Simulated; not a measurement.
An input meant for Mg(vinyl)2 (C4H6Mg) (charge 0, singlet; scaled by 0.92).

```yaml
crystal:
  periodic: [false, false, false]
  atoms:
    - {symbol: Mg, position_ang: [-0.173238, -0.103957, -0.014589]}
    - {symbol: C, position_ang: [-0.480659, -0.009656, 4.188439]}
    - {symbol: C, position_ang: [0.804001, -1.806141, 5.779338]}
    - {symbol: H, position_ang: [-1.699361, 1.492858, 5.300084]}
    - {symbol: H, position_ang: [2.097273, -3.428316, 4.972352]}
    - {symbol: H, position_ang: [0.657362, -1.788163, 8.001995]}
    - {symbol: C, position_ang: [0.146524, -0.181528, -4.216219]}
    - {symbol: C, position_ang: [-0.538135, 1.955001, -5.757435]}
    - {symbol: H, position_ang: [0.872788, -1.948642, -5.368281]}
    - {symbol: H, position_ang: [-1.296586, 3.866683, -4.905680]}
    - {symbol: H, position_ang: [-0.389968, 1.951862, -7.979984]}
basis:
  gaussian: {orbitals: def2-mTZVP}
hamiltonian: {xc: {name: HSE06}}
scf: {lower_state_search: full}
output: {forces: true}
```

```sh
$ dft run in.yaml --threads 4 --pin off --events-out ev --progress --plain --max-ram 3916MiB
```

Shortened log:

```
Functional definition: HSE06
1060 factors; integrals over basis functions are off by at most 3.9e-4 eV
134 factors; integrals over basis functions are off by at most 1.2e-6 eV
mean field evaluation 1: about -9623.5639 eV, gradient 4.0e1 eV
mean field evaluation 2: about -9623.6070 eV, gradient 4.0e1 eV
mean field evaluation 4: about -9612.5446 eV, gradient 7.0e1 eV
mean field evaluation 8: about -9635.5408 eV, gradient 7.1e0 eV
mean field evaluation 16: about -9636.1978 eV, gradient 7.2e-2 eV
mean field evaluation 32: about -9628.2829 eV, gradient 2.5e1 eV
mean field evaluation 64: about -9636.1892 eV, gradient 3.9e-1 eV
mean field evaluation 96: about -9636.1621 eV, gradient 9.0e-1 eV
mean field evaluation 128: about -9634.3343 eV, gradient 6.1e0 eV
mean field evaluation 160: about -9635.1165 eV, gradient 1.3e1 eV
mean field evaluation 192: about -9605.5904 eV, gradient 7.0e1 eV
mean field evaluation 224: about -9631.8809 eV, gradient 6.4e0 eV
mean field evaluation 256: about -9636.1936 eV, gradient 3.9e-1 eV
mean field evaluation 288: about -9636.1763 eV, gradient 1.9e0 eV
mean field evaluation 320: about -9636.1899 eV, gradient 5.6e-2 eV
mean field evaluation 352: about -9634.9192 eV, gradient 9.0e0 eV
mean field -9636.19826620 eV, -354.1237546330 hartree, gradient 2.2e-6 eV, S^2 0.000000; 22 other end points of the search recorded, 0 dependent functions left out
reference -9636.19834205 eV, -354.1237574207 hartree; 21, 21 occupied and 87, 87 virtual orbitals, 1060 factors
Total energy: -9636.19834205 eV, -354.1237574207 hartree
Atom 0 at    -0.173238    -0.103957    -0.014589 Å, force    -0.007424     0.006901    -0.001017 eV/Å
Atom 1 at    -0.480659    -0.009656     4.188439 Å, force    -0.865044     0.632997     1.867250 eV/Å
Atom 2 at     0.804001    -1.806141     5.779338 Å, force     0.737069    -0.364668     0.751541 eV/Å
Atom 3 at    -1.699361     1.492858     5.300084 Å, force     1.535085    -1.845466    -1.270358 eV/Å
Atom 4 at     2.097273    -3.428316     4.972352 Å, force    -1.599352     1.779069     1.070437 eV/Å
Atom 5 at     0.657362    -1.788163     8.001995 Å, force     0.191710    -0.235899    -2.619214 eV/Å
Atom 6 at     0.146524    -0.181528    -4.216219 Å, force     0.649109    -0.813276    -1.884411 eV/Å
Atom 7 at    -0.538135     1.955001    -5.757435 Å, force    -0.588571     0.588128    -0.739804 eV/Å
Atom 8 at     0.872788    -1.948642    -5.368281 Å, force    -0.928310     2.184774     1.320352 eV/Å
Atom 9 at    -1.296586     3.866683    -4.905680 Å, force     1.005338    -2.146655    -1.120307 eV/Å
Atom 10 at    -0.389968     1.951862    -7.979984 Å, force    -0.129610     0.214096     2.625531 eV/Å
Dipole moment:    -0.019692    -0.014177    -0.001652 e Å
```

(1) Something in this input is off. What?

Results:

(1) The geometry is stretched to more than twice its size. Self-consistency was reached. The result belongs to that input, not to the species as meant.

The calculation behind this (11 atoms in its input) took 25 s on 4 threads of AMD EPYC 7R43. The host was shared, and the program was a development build.
